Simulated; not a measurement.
`CCCC=O` and `CCC[SiH2]S` differ in one atom or group.

PBE0-D4/def2-TZVP geometries, multiplicity 1. Each molecule was computed in one conformer, which needn't be the lowest.

```json
{"property": "size of the dipole moment (PBE/def2-TZVPP) / D", "`CCCC=O`": "2.48"}
{"property": "LUMO energy (PBE/def2-TZVPP) / eV", "`CCCC=O`": "-1.80"}
{"property": "LUMO energy (ωB97M-V/def2-TZVPP) / eV", "`CCCC=O`": "1.73"}
{"property": "HOMO energy (PBE0/def2-TZVPP) / eV", "`CCCC=O`": "-7.39"}
{"property": "size of the dipole moment (B3LYP/def2-TZVPP) / D", "`CCCC=O`": "2.61"}
{"property": "HOMO energy (B3LYP/def2-TZVPP) / eV", "`CCCC=O`": "-7.18"}
```

**Question.** Give the same properties after the change, and the shifts. (Best estimate.)

**Answer.** The calculation gave: 
```tsv
property	`CCC[SiH2]S`	shift
size of the dipole moment (PBE/def2-TZVPP) / D	1.74	-0.74
LUMO energy (PBE/def2-TZVPP) / eV	-0.49	1.31
LUMO energy (ωB97M-V/def2-TZVPP) / eV	2.06	0.33
HOMO energy (PBE0/def2-TZVPP) / eV	-7.28	0.11
size of the dipole moment (B3LYP/def2-TZVPP) / D	1.74	-0.87
HOMO energy (B3LYP/def2-TZVPP) / eV	-7.03	0.15
```

With PBE0 the HOMO rises by 0.11 eV and the LUMO rises by 0.98 eV, so the gap widens by about 0.87 eV. PBE moves the HOMO by -0.25 eV and ωB97M-V by 0.33 eV. Dipoles are sizes alone; their direction can turn.

B3LYP here is the variant with VWN-RPA as its local correlation; programs differ in this.

Positive LUMOs are unbound, so they and the gaps depend on the basis.

Wall times of runs on species here (13 to 15 atoms): PBE0-D4/def2-TZVPP single point (2 runs), 2 to 2.1 s each on 2 to 4 threads, plus one NVIDIA H100 GPU for one of the runs; PBE0-D4/def2-TZVP relaxation (2 runs), 12 to 22 s each on 2 to 4 threads, plus one NVIDIA H100 GPU for one of the runs. They ran on AMD EPYC 7R13 or Intel Xeon at 2.8 GHz. The hosts and some GPUs were shared, so the times are rough. The program was a development build.
